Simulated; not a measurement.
Input (r2SCAN/def2-TZVP):

Input:
```yaml
crystal:
  periodic: [false, false, false]
  atoms:
    - {symbol: F, position_ang: [-0.00000000, -0.00000000, -1.93506175]}
    - {symbol: Hg, position_ang: [0.00000000, 0.00000000, 0.00000000]}
    - {symbol: F, position_ang: [0.00000000, 0.00000000, 1.93506175]}
basis:
  gaussian:
    orbitals: def2-TZVP
hamiltonian:
  xc: {name: r2SCAN}
relax: {f_tol: 0.003, max_steps: 100}
```

Output:

```
Functional definition: r2SCAN
integrals: 0.03 GiB planned
702 factors; their error is unknown
mean field: 0.24 GiB planned
mean field evaluation 1: about -9606.0249 eV, gradient 6.2e1 eV
mean field evaluation 2: about -9558.6334 eV, gradient 1.8e2 eV
mean field evaluation 4: about -9612.2258 eV, gradient 5.5e0 eV
mean field evaluation 8: about -9612.2606 eV, gradient 1.7e-2 eV
mean field evaluation 16: about -9612.2606 eV, gradient 3.5e-6 eV
mean field -9612.26062531 eV, -353.2440625558 hartree, gradient 3.5e-6 eV, S^2 0.000000; 0 other end points of the search recorded, 0 dependent functions left out
the calculation of the forces begins
reference -9612.26064240 eV, -353.2440631838 hartree; 19, 19 occupied and 86, 86 virtual orbitals, 702 factors
relax step   1: F+E_penalty+E_count = -9612.26062531 eV  Δ(F+E_penalty+E_count) = +0.000e0 eV  max|allowed force component| = 2.969e-1 eV/Å  Δτ_max = 0.0000 Å  (28 SCF iters, accepted)
these checks for a lower state are left out or cut short: starts, cluster_reference, orbital_swaps, neighbouring_geometries, increment
integrals: 0.03 GiB planned
702 factors; their error is unknown
mean field: 0.24 GiB planned
mean field -9612.26451732 eV, -353.2442055846 hartree, gradient 9.4e-6 eV, S^2 0.000000; 0 other end points of the search recorded, 0 dependent functions left out
the calculation of the forces begins
reference -9612.26453437 eV, -353.2442062113 hartree; 19, 19 occupied and 86, 86 virtual orbitals, 702 factors
relax step   2: F+E_penalty+E_count = -9612.26451732 eV  Δ(F+E_penalty+E_count) = -3.892e-3 eV  max|allowed force component| = 4.688e-2 eV/Å  Δτ_max = 0.0112 Å  (31 SCF iters, accepted)
these checks for a lower state are left out or cut short: starts, cluster_reference, orbital_swaps, neighbouring_geometries, increment
integrals: 0.03 GiB planned
702 factors; their error is unknown
mean field: 0.24 GiB planned
mean field evaluation 32: about -9612.2646 eV, gradient 3.9e-6 eV
mean field -9612.26461261 eV, -353.2442090866 hartree, gradient 3.9e-6 eV, S^2 0.000000; 0 other end points of the search recorded, 0 dependent functions left out
the calculation of the forces begins
reference -9612.26462966 eV, -353.2442097131 hartree; 19, 19 occupied and 86, 86 virtual orbitals, 702 factors
relax step   3: F+E_penalty+E_count = -9612.26461261 eV  Δ(F+E_penalty+E_count) = -9.529e-5 eV  max|allowed force component| = 7.676e-4 eV/Å  Δτ_max = 0.0021 Å  (31 SCF iters, accepted)
integrals: 0.03 GiB planned
702 factors; their error is unknown
mean field: 0.24 GiB planned
mean field -9612.26461261 eV, -353.2442090866 hartree, gradient 1.1e-5 eV, S^2 0.000000; 1 other end points of the search recorded, 0 dependent functions left out
the calculation of the forces begins
reference -9612.26462966 eV, -353.2442097131 hartree; 19, 19 occupied and 86, 86 virtual orbitals, 702 factors
Total energy: -9612.26462966 eV, -353.2442097131 hartree
Atom 0 at    -0.000000    -0.000000    -1.921764 Å, force    -0.000000     0.000000    -0.000768 eV/Å
Atom 1 at     0.000000     0.000000    -0.000000 Å, force     0.000000    -0.000000    -0.000000 eV/Å
Atom 2 at    -0.000000    -0.000000     1.921764 Å, force    -0.000000     0.000000     0.000768 eV/Å
Dipole moment:     0.000000     0.000000    -0.000000 e Å
```
